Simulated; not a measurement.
Results of a calculation; reference values are marked as such.
All-electron atom: the astatine ion At3+ in [Hg] 6p2. Level of theory: scalar-relativistic Kohn-Sham, PBE, spin-polarised, spherical densities, finite nucleus; open shells are filled with parallel spins first (spin-orbit coupling, left out, can overturn this in heavy ions); Fermi nuclear charge, rms radius 5.5391 fm (a radial shooting solver on a logarithmic mesh with Libxc functionals).

Unscreened Slater integrals over Kohn-Sham orbitals (eV). They are taken over the spin-up orbitals.

\begin{tabular}{lr}
integral & value \\ \hline
F0(6p,6p) & 10.877 \\
F2(6p,6p) & 6.0086 \\
F0(6p,6s) & 11.818 \\
G1(6p,6s) & 7.4842 \\
F0(6p,5d) & 13.204 \\
F2(6p,5d) & 4.4264 \\
G1(6p,5d) & 1.5731 \\
G3(6p,5d) & 1.4099 \\
F0(6p,5p) & 13.567 \\
F2(6p,5p) & 3.5640 \\
G0(6p,5p) & 0.62287 \\
G2(6p,5p) & 0.85254 \\
F0(6s,6s) & 13.206 \\
F0(6s,5d) & 15.517 \\
G2(6s,5d) & 3.0696 \\
F0(6s,5p) & 16.096 \\
G1(6s,5p) & 1.3319 \\
F0(5d,5d) & 21.957 \\
F2(5d,5d) & 11.581 \\
F4(5d,5d) & 7.7986 \\
F0(5d,5p) & 24.153 \\
F2(5d,5p) & 12.409 \\
G1(5d,5p) & 15.272 \\
G3(5d,5p) & 9.5598 \\
F0(5p,5p) & 27.326 \\
F2(5p,5p) & 14.762 \\
\end{tabular}

Derived for the open shells (J is the average intra-shell exchange parameter used in DFT+U). 6p: J = F2/5 = 1.202 eV.

Run time: the run behind this took 0.28 s on one thread (processor not recorded).
